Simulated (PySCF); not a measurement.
ClCs, triplet, at the geometry of the source list (a higher spin typed on purpose: for a closed-shell molecule this is an excited state) (all electrons, no relativity). Base run: HF/3-21G in PySCF.

Geometry (Å):
```xyz
2

Cs    -0.8964    -0.7916    -0.8418
Cl     0.8964     0.7916     0.8418
```
Charge 0, spin multiplicity 3.
Orbitals are unrestricted.
All else is at PySCF's defaults.
Base energy -7987.32690 Eh.

Each row names what was changed in the base input (with any setting that the change needs).

```
change                                                           ΔE vs base (eV)   <S^2>  SCF cycles  dipole (D)        outcome
---------------------------------------------------------------  ---------------  ------  ----------  ----------  -------------
base                                                                        0.00   2.001           8        1.03      converged
charge = 1; multiplicity = 4; reference = restricted open-shell            12.67   3.750           9           -      converged
charge = 0; multiplicity = 7                                               32.79  12.003          18       12.78      converged
charge = 0; multiplicity = 1                                               -3.71   0.000           8       13.45      converged
charge = 0; multiplicity = 5                                               14.81   6.002          11       12.24      converged
charge = 2; multiplicity = 3                                               19.62   2.002           9           -      converged
charge = 1; multiplicity = 2                                                 ___     ___           8           -      converged
charge = 0; multiplicity = 7; reference = restricted open-shell                -       -          50           -  not converged
charge = -1; multiplicity = 2                                              -3.38   0.750           8           -      converged
reference = restricted open-shell                                           0.01   2.000           8        1.04      converged
charge = 0; multiplicity = 5; reference = restricted open-shell              ___     ___          12         ___      converged
charge = 1; multiplicity = 4                                               12.64   3.752           9           -      converged
```

Task: Fill in the missing entries.

Result: 
- charge = 1; multiplicity = 2, ΔE vs base (eV): 3.17
- charge = 1; multiplicity = 2, <S^2>: 0.751
- charge = 0; multiplicity = 5; reference = restricted open-shell, ΔE vs base (eV): 14.83
- charge = 0; multiplicity = 5; reference = restricted open-shell, <S^2>: 6.000
- charge = 0; multiplicity = 5; reference = restricted open-shell, dipole (D): 12.28

Open shells are given as the SCF converged; they aren't shown to be the lowest states, and a large step between rows can be another state.

All states are at the same geometry, so the differences are vertical. Another spin state of an ion may lie lower. Anions depend strongly on diffuse functions, and one that lies above the neutral species isn't bound at this level. A row whose <S^2> is well above S(S+1) is a mixture of spin states.
